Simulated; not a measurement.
`CB[Si](F)(F)F` + H₂ → `F[SiH](F)F` + `BC`  (hydrogenolysis of the Si–B bond)

Isolated molecules relaxed with PBE0-D4/def2-TZVP; ΔE leaves out vibrations. CBS: MP2 limit from def2 TZ/QZ plus the TZ coupled-cluster correction, frozen cores. This one scheme is used for every species. Functionals use def2-TZVPP. HSE06 is defined as in plane-wave codes. One conformer a species, not always the lowest.

```tsv
level	ΔE (kJ/mol)
BLYP-D4	-26.9
B97M-V	-34.0
PBE-QIDH	-40.4
r2SCAN0	-38.7
HSE06	-35.3
CCSD/def2-SVP	-44.0
CCSD/def2-TZVPP	-44.9
HF/def2-QZVPP	-67.5
```

**Question.** What does CCSD(T)/CBS give? (Estimate.)

**Answer.** Computed: -38.3 kJ/mol. The listed levels differ from it by 11.4, 4.3, -2.1, -0.4, 3.0, -5.7, -6.6, -29.2 kJ/mol.

Largest T1 diagnostic among the species: 0.012.

Leaving LDA and LC-ωPBE aside and taking each functional with its dispersion term where it has one, the values, not all of them listed here, spread over 25.1 kJ/mol, from B2PLYP to revPBE-D4. LDA lies +4.4 kJ/mol from PBE without D4. From r2SCAN to r2SCAN0 (25 % exact exchange), in def2-TZVPP and without D4, ΔE moves by −5.6 kJ/mol.

CCSD(T)/CBS has its own doubt, a few kJ/mol and more with outer-core shells, so smaller differences from it don't rank the levels.

Wall times of runs on species here (2 to 10 atoms): CCSD(T)/def2-SVP single point (4 runs), 0.1 to 7 s each on 2 to 4 threads; LC-wPBE/def2-TZVPP single point, 1.5 s on 2 threads; B97M-V/def2-TZVPP single point (4 runs), 0.15 to 9.5 s each on 2 to 4 threads; PBE0-D4/def2-TZVP vibrational analysis (4 runs), 0.15 s to 2.2 min each on 2 to 4 threads. The processor wasn't recorded. The program was a development build.
